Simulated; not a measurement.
Correlation energies from several functionals, in hartree. Species: Hg2+ [Xe] 4f14 5d10; Ne [Ne]; S+ [Ne] 3s2 3p3; In3+ [Kr] 4d10; Ra [Rn] 7s2. Method: non-relativistic Kohn-Sham, PBE, spin-polarised, spherical densities, point nucleus; computed with a radial shooting solver on a logarithmic mesh with Libxc functionals. Every spin shell is full or empty, so the densities are truly spherical. Functionals are evaluated on that one density, not self-consistently.

\begin{tabular}{lrrrrr}
functional & Hg2+ & Ne & S+ & In3+ & Ra \\ \hline
PW92 & -8.2430 & -0.74030 & -1.1567 & -4.5284 & -9.1827 \\
PZ & -8.2494 & -0.73766 & -1.1512 & -4.5263 & -9.1939 \\
Chachiyo & -8.1536 & -0.72476 & -1.1333 & -4.4700 & -9.0854 \\
PBEsol & -5.4313 & -0.40839 & -0.63551 & -2.8480 & -6.0715 \\
P86 & -5.4485 & -0.38520 & -0.61486 & -2.8488 & -6.1086 \\
PW91 & -5.2103 & -0.37838 & -0.59624 & -2.7256 & -5.8198 \\
OP (B88) & -4.2140 & -0.37738 & -0.56329 & -2.3332 & -4.6606 \\
TPSS & -4.8553 & -0.35036 & -0.54702 & -2.5231 & -5.4257 \\
\end{tabular}

Run times: 5 timed runs behind this took 0.14 to 0.38 s of wall time each (median 0.24 s), on one thread (processor not recorded).
